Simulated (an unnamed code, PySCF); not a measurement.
In(H)(Me)2(OH2) (C₂H₉InO), SMILES O.[CH3][InH][CH3] (of its parts, which are bonded in the computed structure), neutral, multiplicity 1. Atoms are numbered in the order given.

```xyz
13

In    -0.2815     0.1476     0.2072
H     -1.3829    -0.5358     1.4005
C      1.7179     0.7749     0.8843
H      2.0756     0.1612     1.7266
H      1.6900     1.8224     1.2256
H      2.4495     0.7163     0.0619
C     -1.0288     0.7842    -1.7493
H     -1.5851     1.7305    -1.6546
H     -1.7109     0.0280    -2.1667
H     -0.1970     0.9422    -2.4525
O      0.5616    -2.0960    -0.3685
H      0.1365    -2.7346     0.2231
H      1.5030    -2.1275    -0.1421
```

Geometry optimised at B3LYP-D3(BJ)/def2-SVP. The structure was generated by enumeration; whether it is a known compound was not checked. The def2 effective core potentials stand for the cores of In; spin–orbit coupling is left out.

Two levels are set side by side: PBE-D3(BJ)/def2-SVP (unnamed code) and B3LYP-D3(BJ)/def2-SVP (unnamed code). Each level has its own optimised geometry; the coordinates shown are those of the second. Frequencies come from the Hessian of PySCF at each geometry. Differences are taken from unrounded values.

```json
[
 {"quantity": "mean bond length (Å)", "B3LYP-D3(BJ)": "1.430", "PBE-D3(BJ)": "1.437", "PBE-D3(BJ) minus B3LYP-D3(BJ)": "0.007"},
 {"quantity": "bond In1–C3 (Å)", "B3LYP-D3(BJ)": "2.202", "PBE-D3(BJ)": "2.203", "PBE-D3(BJ) minus B3LYP-D3(BJ)": "0.001"},
 {"quantity": "bond In1–C7 (Å)", "B3LYP-D3(BJ)": "2.189", "PBE-D3(BJ)": "2.187", "PBE-D3(BJ) minus B3LYP-D3(BJ)": "-0.002"},
 {"quantity": "bond In1–O11 (Å)", "B3LYP-D3(BJ)": "2.465", "PBE-D3(BJ)": "2.477", "PBE-D3(BJ) minus B3LYP-D3(BJ)": "0.012"},
 {"quantity": "bond In1–H2 (Å)", "B3LYP-D3(BJ)": "1.762", "PBE-D3(BJ)": "1.770", "PBE-D3(BJ) minus B3LYP-D3(BJ)": "0.009"},
 {"quantity": "bond C3–H4 (Å)", "B3LYP-D3(BJ)": "1.102", "PBE-D3(BJ)": "1.109", "PBE-D3(BJ) minus B3LYP-D3(BJ)": "0.007"},
 {"quantity": "bond C3–H5 (Å)", "B3LYP-D3(BJ)": "1.102", "PBE-D3(BJ)": "1.109", "PBE-D3(BJ) minus B3LYP-D3(BJ)": "0.007"},
 {"quantity": "bond C3–H6 (Å)", "B3LYP-D3(BJ)": "1.102", "PBE-D3(BJ)": "1.109", "PBE-D3(BJ) minus B3LYP-D3(BJ)": "0.007"},
 {"quantity": "bond C7–H8 (Å)", "B3LYP-D3(BJ)": "1.102", "PBE-D3(BJ)": "1.109", "PBE-D3(BJ) minus B3LYP-D3(BJ)": "0.007"},
 {"quantity": "bond C7–H9 (Å)", "B3LYP-D3(BJ)": "1.101", "PBE-D3(BJ)": "1.108", "PBE-D3(BJ) minus B3LYP-D3(BJ)": "0.007"},
 {"quantity": "bond C7–H10 (Å)", "B3LYP-D3(BJ)": "1.101", "PBE-D3(BJ)": "1.108", "PBE-D3(BJ) minus B3LYP-D3(BJ)": "0.007"},
 {"quantity": "bond O11–H12 (Å)", "B3LYP-D3(BJ)": "0.969", "PBE-D3(BJ)": "0.977", "PBE-D3(BJ) minus B3LYP-D3(BJ)": "0.009"},
 {"quantity": "bond O11–H13 (Å)", "B3LYP-D3(BJ)": "0.969", "PBE-D3(BJ)": "0.977", "PBE-D3(BJ) minus B3LYP-D3(BJ)": "0.009"},
 {"quantity": "highest harmonic wavenumber (cm⁻¹)", "B3LYP-D3(BJ)": "3875", "PBE-D3(BJ)": "3768", "PBE-D3(BJ) minus B3LYP-D3(BJ)": "-107"},
 {"quantity": "mean harmonic wavenumber (cm⁻¹)", "B3LYP-D3(BJ)": "1325", "PBE-D3(BJ)": "1295", "PBE-D3(BJ) minus B3LYP-D3(BJ)": "-30"},
 {"quantity": "zero-point energy (kcal/mol)", "B3LYP-D3(BJ)": "62.53", "PBE-D3(BJ)": "61.09", "PBE-D3(BJ) minus B3LYP-D3(BJ)": "-1.43"}
]
```

Exact exchange shortens and stiffens bonds; PBE has none. Differences between two approximate levels are no errors against the true value.
